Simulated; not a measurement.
Reactions of CH6BFO2Si, SMILES `CBO[SiH](O)F`.

Computed with an electronic-structure code on PBE0-D4/def2-TZVP structures; ΔE is electronic, products minus reactants. CCSD(T)/CBS is the MP2 limit (def2-TZVPP, def2-QZVPP) plus CCSD(T) − MP2 in def2-TZVPP, frozen cores. This one scheme is used for every species. DFT in def2-TZVPP. For Ge outer-core shells are correlated without core-valence functions, which leaves a few kJ/mol of doubt a bond. Scalar relativity is left out up to krypton. One conformer a species, not always the lowest.

| reaction | CCSD(T)/CBS(def2) (kJ/mol) |
| --- | --- |
| `CBO[SiH](O)F` + `[NH2][Al]([F])[PH2]` → `CBO[SiH2]F` + `[NH2][Al]([F])[PH]O` | ? |
| `CBO[SiH](O)F` + `O=CF` → `O[SiH](F)F` + `CBOC=O` | -44 |
| `CBO[SiH](O)F` + `OCN[SiH2]O` → `O[SiH2]N[SiH](O)F` + `CBOCO` | 38 |
| `CBO[SiH](O)F` + `CC[NH][GeH3]` → `O[SiH](F)[NH][GeH3]` + `CBOCC` | 33 |
| `CBO[SiH](O)F` + `N[SiH2]F` → `O[SiH](F)N[SiH2]F` + `CBO` | 35 |
| `CBO[SiH](O)F` + `CC1=CB1` → `CBC1=CB1` + `CO[SiH](O)F` | 164 |
| `CBO[SiH](O)F` + `CCC(=O)O` → `CC[SiH](O)F` + `CBOC(=O)O` | ? |
| `CBO[SiH](O)F` + `O[SiH](O)O` → `O[SiH](F)[Si](O)(O)O` + `CBO` | ? |
| `CBO[SiH](O)F` + `BNC` → `BN(C)BC` + `O[SiH](O)F` | 42 |
| `CBO[SiH](O)F` + `[SiH3]S` → `CB[SiH2]S` + `O[SiH](O)F` | 154 |

Fill in the missing values. (An estimate is asked.)

The calculation gave: `CBO[SiH](O)F` + `[NH2][Al]([F])[PH2]` → `CBO[SiH2]F` + `[NH2][Al]([F])[PH]O`: +165.5 kJ/mol; `CBO[SiH](O)F` + `CCC(=O)O` → `CC[SiH](O)F` + `CBOC(=O)O`: +138.1 kJ/mol; `CBO[SiH](O)F` + `O[SiH](O)O` → `O[SiH](F)[Si](O)(O)O` + `CBO`: +137.4 kJ/mol.

Largest T1 diagnostic: 0.016, for `O=CF`.

Wall-clock times of runs on species here (4 to 14 atoms): PBE0-D4/def2-TZVPP single point (29 runs), 0.4 to 14 s each on 2 to 4 threads, plus one NVIDIA H100 GPU for 3 of the runs; PBE0-D4/def2-TZVP vibrational analysis (21 runs), 5.5 s to 5 min each on 2 to 4 threads, plus one NVIDIA H100 GPU for 2 of the runs. They ran on various AMD EPYC, Arm Neoverse and Intel Xeon processors (where recorded). Some hosts and some GPUs were shared with other jobs. The program was a development build.
